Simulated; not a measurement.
Reaction (formal exchange of groups at a C–C bond): `FCC(Br)I` + `N[SiH](N)F` → `N[Si](N)(F)CF` + `BrCI`

Calculated with an electronic-structure code (gas phase, PBE0-D4/def2-TZVP geometries, no zero-point term in ΔE). CCSD(T)/CBS adds triple-zeta CCSD(T) − MP2 to the extrapolated MP2 energy (def2 sets, frozen cores). Functionals use def2-TZVPP. B3LYP here is the variant with VWN-RPA as its local correlation; programs differ in this. Elements past krypton have def2 core potentials. For Br, I outer-core shells are correlated without core-valence functions, which leaves a few kJ/mol of doubt a bond. Scalar relativity is left out up to krypton. One conformer a species, not always the lowest.

Q: Is it downhill or uphill in electronic energy at CCSD(T)/CBS, and by how much? (An estimate is asked.)

A: The calculation gave: Downhill: ΔE = -8.4 kJ/mol.

Q: What do these levels give: LDA (SPW92), PBE-D4, ωB97X-V, r2SCAN, B3LYP, HF/def2-SVP, CCSD(T)/def2-SVP, HF/def2-TZVPP, MP2/def2-TZVPP, CCSD/def2-TZVPP, MP2/def2-QZVPP, MP2/CBS(def2)? (Estimate.)

A: The calculation gave: LDA (SPW92) -6.1, PBE-D4 -14.7, ωB97X-V -13.4, r2SCAN -13.6, B3LYP -18.7, HF/def2-SVP -10.1, CCSD(T)/def2-SVP 3.8, HF/def2-TZVPP -15.7, MP2/def2-TZVPP -2.8, CCSD/def2-TZVPP -10.0, MP2/def2-QZVPP -3.1, MP2/CBS(def2) -3.2 kJ/mol.

Largest T1 diagnostic among the species: 0.011.

At CCSD(T), def2-SVP lies +12.2 kJ/mol from the extrapolated value and def2-TZVPP +0.4 kJ/mol. Leaving LDA and LC-ωPBE aside and taking each functional with its dispersion term where it has one, the values, not all of them listed here, spread over 8.5 kJ/mol, from BLYP-D4 to PBE-QIDH. LDA lies +9.4 kJ/mol from PBE without D4. From BLYP to BHLYP (50 % exact exchange), in def2-TZVPP and without D4, ΔE moves by +3.2 kJ/mol.

Wall-clock times of runs on species here (5 to 12 atoms): BLYP-D4/def2-TZVPP single point (4 runs), 1.3 to 4 s each on 2 to 4 threads; PBE0-D4/def2-TZVP vibrational analysis (4 runs), 32 s to 5.9 min each on 2 to 4 threads, plus one NVIDIA H100 GPU for one of the runs. They ran on AMD EPYC 7R13 or Arm Neoverse N1 (where recorded). Some hosts and some GPUs were shared with other jobs. The program was a development build.
